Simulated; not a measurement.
Consider the cleavage of the Si–B bond: `C[Si](N)(F)BO` + PH₃ → `C[Si](N)(F)P` + `BO`.

Gas-phase electronic energies from the program, PBE0-D4/def2-TZVP geometries. CBS: MP2 limit from def2 TZ/QZ plus the TZ coupled-cluster correction, frozen cores. This one scheme is used for every species. Functionals use def2-TZVPP. Each species was taken in one conformer, which may not be the lowest.

Is it downhill or uphill in electronic energy at CCSD(T)/CBS, and by how much? (Best estimate.)

The program gave: Downhill: ΔE = -0.56 eV.

What do these levels give: r2SCAN-D4, r2SCAN, PBE0, HF/def2-TZVPP, CCSD(T)/def2-TZVPP, MP2/def2-QZVPP? (An estimate is asked.)

Computed: r2SCAN-D4 -0.58, r2SCAN -0.58, PBE0 -0.54, HF/def2-TZVPP -0.52, CCSD(T)/def2-TZVPP -0.52, MP2/def2-QZVPP -0.63 eV.

Largest T1 diagnostic among the species: 0.014.

The D4 term adds −0.04 eV with B3LYP and −0.02 eV with PBE0; it sums over pairs of atoms, weighted by their polarisabilities, and B3LYP, whose exchange is more repulsive, gets the larger term.

B3LYP here is the variant with VWN-RPA as its local correlation; programs differ in this.

Wall-clock times of runs on species here: CCSD(T)/def2-QZVPP single point (2 runs), 10 to 37 s each. They ran on 2 threads (processor not recorded). Development build of the program.
